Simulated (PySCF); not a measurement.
Compound: C7H9Cl.
Atom-mapped SMILES: `[CH3:1][C:2]1=[CH:3][CH2:4][CH2:5][C:6]([Cl:7])=[CH:8]1` (hydrogens: H9, H10, H11 on C1; H12 on C3; H13, H14 on C4; H15, H16 on C5; H17 on C8)

Computed by this run: PBE0-D3(BJ)/def2-SVP geometry optimisation, gas phase in PySCF 2.14.0; density fitting, grid level 1; the optimiser is geomeTRIC in internal coordinates, started from a GFN2-xTB structure.

Step 0: E = -19906.1450 eV
```
atom  x, y, z in Å  |  force x, y, z in eV/Å
C1      2.4320    0.0845   -0.2806   -0.525  -0.148   0.043
C2      0.9414   -0.0151   -0.1868    0.515   0.259   0.027
C3      0.2827   -1.1689   -0.0676   -0.596  -0.348   0.040
C4     -1.2168   -1.2161   -0.0373    0.266   0.486   0.287
C5     -1.8028    0.0395    0.6101    0.315  -0.215  -0.412
C6     -1.0913    1.2586    0.1071   -0.663   0.136   0.150
Cl7    -2.0044    2.7272    0.0925   -0.051   0.127   0.021
C8      0.1921    1.2338   -0.2444    0.204  -0.223  -0.107
H9      2.8218    0.7028    0.5272    0.229   0.255   0.287
H10     2.7179    0.5496   -1.2233    0.197   0.206  -0.363
H11     2.8904   -0.8988   -0.2226    0.247  -0.356   0.012
H12     0.8079   -2.1121   -0.0553    0.378  -0.414  -0.004
H13    -1.5797   -1.3018   -1.0690   -0.180  -0.076  -0.310
H14    -1.5585   -2.1004    0.5017   -0.157  -0.282   0.095
H15    -1.6777   -0.0057    1.6986   -0.014   0.025   0.341
H16    -2.8709    0.1098    0.4034   -0.304   0.076   0.007
H17     0.7087    2.1253   -0.5636    0.138   0.494  -0.115
```

Task: Estimate the geometry and energy of step 1. (The exact step hangs on the optimiser's Hessian estimate; all steps are aligned on step 0, rigid shifts and turns removed.)

Result: E = -19906.1890 eV, largest force 0.134 eV/Å
```
atom  x, y, z in Å  |  force x, y, z in eV/Å
C1      2.4381    0.0767   -0.2865    0.093   0.029  -0.001
C2      0.9492   -0.0158   -0.1855   -0.059  -0.052  -0.003
C3      0.2846   -1.1807   -0.0606    0.087  -0.024   0.019
C4     -1.2137   -1.2162   -0.0288   -0.070  -0.083  -0.065
C5     -1.8113    0.0385    0.5972   -0.060   0.052   0.092
C6     -1.1078    1.2669    0.1046    0.011  -0.001  -0.020
Cl7    -2.0101    2.7476    0.1189    0.034  -0.066   0.005
C8      0.1867    1.2363   -0.2498    0.002   0.131  -0.028
H9      2.8530    0.6985    0.5256   -0.006  -0.019  -0.027
H10     2.7400    0.5532   -1.2355   -0.009  -0.015   0.028
H11     2.9105   -0.9147   -0.2356   -0.012   0.017  -0.002
H12     0.8386   -2.1255   -0.0448   -0.029   0.032  -0.004
H13    -1.5863   -1.3197   -1.0697    0.016   0.001   0.048
H14    -1.5737   -2.1081    0.5087    0.006   0.039  -0.021
H15    -1.7090    0.0085    1.7011   -0.010   0.008  -0.043
H16    -2.8889    0.1103    0.3871    0.024  -0.015   0.004
H17     0.6930    2.1562   -0.5562   -0.018  -0.033   0.018
```

The energy changes by -0.0440 eV. The first-order estimate −F·Δx gives -0.0948 eV and the mean of the old and new forces, exact on a quadratic surface, -0.0444 eV. The step makes an angle of 61° with the force vector and moves no atom by more than 0.035 Å.

The cost below is that of the whole optimisation. Time: 40 s wall; peak memory 0.71 GiB. Hardware: one thread of an Arm Neoverse V2, shared host with 64 logical CPUs at a one-minute load of 44.
